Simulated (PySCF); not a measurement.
Cl2GaHS. Atoms are numbered in the order given.

```xyz
5

Ga    -0.0129     0.0054     0.0000
Cl    -1.3939     1.6451     0.0000
Cl     2.0922     0.4381     0.0000
S     -0.7484    -2.0629     0.0000
H      0.5057    -2.5752     0.0000
```

The structure is a stationary point at B3LYP-D3(BJ)/def2-SVP. The structure was generated by enumeration; whether it is a known compound was not checked. One conformer was computed; it need not be the lowest.

The numbers are results of B3LYP/def2-TZVP (PySCF), not measurements.

Atomic charges (e):

```json
[
 {"atom": "Ga1", "Mulliken": "(withheld)", "meta-Löwdin": "0.63", "IAO": "0.71"},
 {"atom": "Cl2", "Mulliken": "(withheld)", "meta-Löwdin": "-0.26", "IAO": "-0.28"},
 {"atom": "Cl3", "Mulliken": "(withheld)", "meta-Löwdin": "-0.27", "IAO": "-0.29"},
 {"atom": "S4", "Mulliken": "(withheld)", "meta-Löwdin": "-0.22", "IAO": "-0.25"},
 {"atom": "H5", "Mulliken": "(withheld)", "meta-Löwdin": "0.12", "IAO": "0.11"}
]
```

Problem. Some entries are withheld; supply them. (The exact figures need the calculation; the answer reports its results.)

Solution. 
- Ga1, Mulliken: 0.55
- Cl2, Mulliken: -0.24
- Cl3, Mulliken: -0.24
- S4, Mulliken: -0.23
- H5, Mulliken: 0.16
